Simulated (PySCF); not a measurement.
Computed with PBE0-D3(BJ)/def2-TZVP run with PySCF.

```python
import json, numpy as np
from pyscf import gto, dft
from fastk import lowrank_exchange
atoms = """
Si    -1.920103     0.261323     0.484052
Si     0.070555    -0.606042    -0.383644
Si     1.895975     0.737341    -0.751587
Si     2.005844    -0.614699     0.851993
H     -2.801046     0.771037    -0.604162
H     -2.674947    -0.780330     1.235882
H     -1.600365     1.382358     1.407299
H     -0.236041    -1.735523    -1.314938
H      2.507448     1.801157    -1.591222
H      2.752679    -1.216623     1.988002
"""
def scf(charge, spin, dm0=None):
    mol = gto.M(atom=atoms, basis='def2-tzvp', ecp={}, charge=charge, spin=spin, verbose=4, max_memory=1680)
    mf = dft.KS(mol, xc='pbe0').density_fit(auxbasis="def2-universal-jkfit")
    mf.disp = 'd3bj'
    mf.grids.level = 3
    mf.conv_tol = 1e-8
    mf.max_cycle = 60
    mf.kernel(dm0)
    if not mf.converged:
        mf = mf.newton().run(mf.mo_coeff, mf.mo_occ).undo_soscf()
    return mf
mf = scf(0, 0)
lowrank_exchange(mf)  # same exchange matrices as the stock routine, built faster for response steps
e, occ = np.ravel(mf.mo_energy), np.ravel(mf.mo_occ)
ev = 27.211386245988
occupied, empty = np.sort(e[occ > 0]) * ev, np.sort(e[occ == 0]) * ev
print("highest occupied levels (eV):", np.round(occupied[-6:], 3))
print("lowest empty levels (eV):", np.round(empty[:6], 3))
res = dict(converged=bool(mf.converged), energy=mf.e_tot, dispersion=float(mf.get_dispersion()) if mf.do_disp() else 0.0, nlc=bool(mf.do_nlc()), nao=mf.mol.nao, cycles=mf.cycles,
           occupied=occupied[-8:].tolist(), empty=empty[:8].tolist(), dipole=mf.dip_moment().tolist(), s2=float(mf.spin_square()[0]),
           mulliken=mf.mulliken_pop(verbose=3)[1].tolist(), meta_lowdin=mf.mulliken_meta(verbose=3)[1].tolist())
mf.grids = dft.gen_grid.Grids(mf.mol).set(level=1).build()  # coarser grid for the response steps
res["stable_to_uks"] = bool(mf.stability(internal=False, external=True, return_status=True)[3])
json.dump(res, open("result.json", "w"))
```

Output (fastk is a local helper that only speeds up exchange builds; the second block of atomic charges is the meta-Löwdin one):

```
nuclear repulsion = 301.852850420605
number of shells = 76
number of NR pGTOs = 300
number of NR cGTOs = 184
basis = def2-tzvp
ecp = {}

******** <class 'pyscf.df.df_jk.DFRKS'> ********
method = DFRKS
initial guess = minao
damping factor = 0
level_shift factor = 0
DIIS = <class 'pyscf.scf.diis.CDIIS'>
diis_start_cycle = 1
diis_space = 8
diis_damp = 0
SCF conv_tol = 1e-08
SCF conv_tol_grad = None
SCF max_cycles = 60
direct_scf = False
XC library pyscf.dft.libxc version 7.1.2
    S. Lehtola, C. Steigemann, M. J. T. Oliveira, and M. A. L. Marques,  SoftwareX 7, 1–5 (2018)
XC functionals = pbe0
    C. Adamo and V. Barone,  J. Chem. Phys. 110, 6158 (1999)
    M. Ernzerhof and G. E. Scuseria,  J. Chem. Phys. 110, 5029 (1999)
radial grids:
    Treutler-Ahlrichs [JCP 102, 346 (1995); DOI:10.1063/1.469408] (M4) radial grids

becke partition: Becke, JCP 88, 2547 (1988); DOI:10.1063/1.454033
grids dens level: 3
symmetrized grids: False
small_rho_cutoff = 0
Initial guess from minao.
tot grids = 135568
******** <class 'pyscf.df.df.DF'> ********
auxbasis = def2-universal-jkfit
Calc dispersion correction with DFTD3.
Parameters: xc=pbe0, version=d3bj, atm=False
init E= -1161.18050190293
  HOMO = -0.225179729738933  LUMO = -0.0956173069277053  gap/eV = 3.52557
cycle= 1 E= -1161.03326636953  delta_E= 0.147  |g|= 0.241  |ddm|=  2.5
  HOMO = -0.204848507778953  LUMO = -0.0618843484569052  gap/eV = 3.89025
cycle= 2 E= -1161.03647635778  delta_E= -0.00321  |g|= 0.184  |ddm|= 0.371
  HOMO = -0.228483068715093  LUMO = -0.0731672389353761  gap/eV = 4.22636
cycle= 3 E= -1161.0472541393  delta_E= -0.0108  |g|= 0.0581  |ddm|= 0.216
  HOMO = -0.222832776401484  LUMO = -0.0686956330434043  gap/eV = 4.19429
cycle= 4 E= -1161.04836774621  delta_E= -0.00111  |g|= 0.00923  |ddm|= 0.0647
  HOMO = -0.22256505996673  LUMO = -0.0683132031696534  gap/eV = 4.19741
cycle= 5 E= -1161.04838604067  delta_E= -1.83e-05  |g|= 0.00564  |ddm|= 0.0173
  HOMO = -0.223039391981933  LUMO = -0.0688018037493041  gap/eV = 4.19702
cycle= 6 E= -1161.04839828762  delta_E= -1.22e-05  |g|= 0.000519  |ddm|= 0.0071
  HOMO = -0.223016179589177  LUMO = -0.0687587294378478  gap/eV = 4.19756
cycle= 7 E= -1161.04839836496  delta_E= -7.73e-08  |g|= 8.28e-05  |ddm|= 0.000704
  HOMO = -0.223011913830382  LUMO = -0.0687586927808468  gap/eV = 4.19744
cycle= 8 E= -1161.04839836754  delta_E= -2.58e-09  |g|= 2.2e-05  |ddm|= 0.000152
  HOMO = -0.22301318360334  LUMO = -0.0687587542182655  gap/eV = 4.19748
Extra cycle  E= -1161.04839836759  delta_E= -4.82e-11  |g|= 1.92e-05  |ddm|= 4.72e-05
converged SCF energy = -1161.04839836759
highest occupied levels (eV): [-9.803 -9.803 -8.854 -7.43  -7.379 -6.068]
lowest empty levels (eV): [-1.871 -1.043 -0.678  0.142  0.284  0.617]
Calc dispersion correction with DFTD3.
Parameters: xc=pbe0, version=d3bj, atm=False
Dipole moment(X, Y, Z, Debye):  0.69103,  0.11277,  0.04782
 ** Mulliken atomic charges  **
charge of    0Si =      0.02802
charge of    1Si =      0.02366
charge of    2Si =     -0.02883
charge of    3Si =     -0.02881
charge of    4H =     -0.01325
charge of    5H =     -0.01325
charge of    6H =     -0.01082
charge of    7H =     -0.01256
charge of    8H =      0.02793
charge of    9H =      0.02793
 ** Mulliken atomic charges  **
charge of    0Si =      0.19926
charge of    1Si =      0.11769
charge of    2Si =      0.01582
charge of    3Si =      0.01583
charge of    4H =     -0.07174
charge of    5H =     -0.07174
charge of    6H =     -0.07084
charge of    7H =     -0.08587
charge of    8H =     -0.02420
charge of    9H =     -0.02420
tot grids = 40480
rhf_real2complex: lowest eigs of H = [0.1058395  0.13340205 0.14228806]
<class 'pyscf.df.df_jk.DFRKS'> wavefunction is stable in the real -> complex stability analysis
rhf_external: lowest eigs of H = [0.03347573 0.09511864 0.10067116]
<class 'pyscf.df.df_jk.DFRKS'> wavefunction is stable in the RHF/RKS -> UHF/UKS stability analysis
```

Cost: roughly 70 core-seconds.
